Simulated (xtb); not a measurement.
H2Cl2Si, singlet, geometry from GFN2-xTB; GFN2-xTB in xtb.

Starting point, a job that works:

The xtb input:
```
$ xtb mol.xyz --gfn 2 --chrg 0 --uhf 0 --json

# file mol.xyz
5

Si    -0.02936543    -0.75380550     0.03346055
Cl     1.65605635     0.34030246     0.02683298
Cl    -1.62471822     0.46414191    -0.06254134
H     -0.09164621    -1.50633088     1.27695919
H     -0.02998600    -1.61594636    -1.13836493
```

It converges to -11.94245 Eh.

Edit:
```diff
 # file mol.xyz
-5
+6
 
 Si    -0.02936543    -0.75380550     0.03346055
 Cl     1.65605635     0.34030246     0.02683298
+Cl    1.65605635    0.34030246    0.02683298
```

**Question.** What does the program do after this edit?

**Answer.** The line of atom 2 was pasted twice. The program stops before any SCF cycle: `-1- Found *very* short distance of  0.000E+00 for Cl2-Cl3`.

Edit:
```diff
-$ xtb mol.xyz --gfn 2 --chrg 0 --uhf 0 --json
+$ xtb mol.xyz --gfn 2 --chrg 0 --uhf 0 --alpb watre --json
```

**Question.** What does the program do after this edit?

**Answer.** The solvent name is misspelt. The program stops before any SCF cycle: `-1- solv_model_loadInternalParam: solvent: 'watre' is not parametrized`.

Edit:
```diff
-$ xtb mol.xyz --gfn 2 --chrg 0 --uhf 0 --json
+$ xtb mol.xyz --gfn 2 --chrg 0 --uhf 0 --gnf2 --json
```

**Question.** What happens when this is run?

**Answer.** An option is misspelt. The program ignores the option; the run is otherwise unchanged.

Edit:
```diff
 5
-
```

**Question.** Predict the outcome of the edited job.

**Answer.** The XYZ file lacks its comment line. The program stops before any SCF cycle: `-1- Error: Atom number missmatch in xyz file`.
